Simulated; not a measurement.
Values are calculated unless marked as measured or tabulated.
Es V, 95 electrons, occupied as [Rn] 5f9.

Level of theory: scalar-relativistic Kohn-Sham, HCTH/407, spin-unpolarised, spherical densities, point nucleus (a radial shooting solver on a logarithmic mesh with Libxc functionals).

Energy parts (hartree):
total: -33844.4242
kinetic: 41338.9842
electron-nucleus: -86929.5482
Hartree: 12302.1784
exchange-correlation: -556.0386

Orbitals (lengths in bohr, moments of r in powers of bohr; r(max) is where P^2 peaks; r(90%) holds 90 % of the orbital's charge):
| orbital | occ. | eigenvalue (hartree) | r(max) | <1/r> | r(90%) | <r^2> |
|---|---|---|---|---|---|---|
| 1s | 2 | -5122.378 | 0.007038 | 141.9 | 0.0227 | 0.0002104 |
| 2s | 2 | -987.7714 | 0.04288 | 33.44 | 0.0801 | 0.003114 |
| 2p | 6 | -796.2914 | 0.03757 | 26.56 | 0.0799 | 0.002916 |
| 3s | 2 | -256.5756 | 0.1221 | 12.21 | 0.194 | 0.01999 |
| 3p | 6 | -204.3727 | 0.1269 | 10.31 | 0.207 | 0.02218 |
| 3d | 10 | -164.5557 | 0.1041 | 9.479 | 0.195 | 0.01859 |
| 4s | 2 | -69.43706 | 0.2708 | 5.352 | 0.405 | 0.09075 |
| 4p | 6 | -52.44802 | 0.2935 | 4.597 | 0.446 | 0.1084 |
| 4d | 10 | -37.27507 | 0.2958 | 4.149 | 0.471 | 0.1172 |
| 4f | 14 | -21.82018 | 0.2531 | 3.812 | 0.475 | 0.1112 |
| 5s | 2 | -17.27912 | 0.5518 | 2.473 | 0.811 | 0.3710 |
| 5p | 6 | -11.83921 | 0.6179 | 2.102 | 0.927 | 0.4785 |
| 5d | 10 | -6.64856 | 0.6884 | 1.770 | 1.09 | 0.6424 |
| 6s | 2 | -3.80524 | 1.147 | 1.072 | 1.75 | 1.715 |
| 6p | 6 | -2.46360 | 1.376 | 0.8511 | 2.17 | 2.584 |
| 5f | 9 | -1.88371 | 0.8304 | 1.259 | 1.63 | 1.291 |

The highest occupied level is 5f at -51.258 eV. For comparison, the ionisation energy in NIST's Atomic Spectra Database is 54 eV (theoretical). In exact Kohn-Sham theory the highest level is minus the ionisation energy, but local and semilocal functionals leave it too shallow, through self-interaction and a potential that decays too fast; potentials with the right tail come closer. The density falls to 0.001 e/bohr^3 at r = 3.18 bohr.

Beside tabulated values, note that spin-unpolarised runs miss the spin-polarisation part of the exchange energy of open shells, and scalar-relativistic runs lack spin-orbit coupling.

The run behind this took 0.19 s (wall time) on one thread of Arm Neoverse V2. The host was shared with other jobs.
